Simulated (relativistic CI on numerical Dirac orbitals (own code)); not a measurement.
Th3+: N4,5 absorption edge

Computed with this model: Dirac-Coulomb-Breit CI, KLI orbitals optimised for each configuration, QED by a radiative potential, multiplet model of core-to-valence dipole absorption, unscaled Slater integrals; configurations [Rn] 5f → [Kr] 4d9 4f14 5s2 5p6 5d10 5f2 6s2 6p6; 300 K; Lorentzian 4.5 eV and Gaussian 0.5 eV FWHM. Energies are those of the free ion, without screening or charge transfer. The branching ratio is the share of the lower-energy edge in the whole absorption, uncertain by about 0.02 where the edges overlap. S is read from ⟨S²⟩ = S(S + 1).

Case free ion, the dichroism is that of the ground state at zero temperature, magnetised by magnetic field 10 T along z. The dichroism I(Δm = −1) − I(Δm = +1), over the sum of the three polarisations, integrates to -0.0006 on the lower edge and -0.0628 on the upper edge. The branching ratio is 0.684.

Use the orbital sum rule with 13 holes to get ⟨Lz⟩.

For a d → f edge ⟨Lz⟩ = 3 × n_h × (sum of both integrals) in this sign convention = -2.48; the ground state itself has ⟨Lz⟩ = -2.86 and ⟨Sz⟩ = 0.36. The rule assumes one radial integral for both edges, which relativistic orbitals only approach.
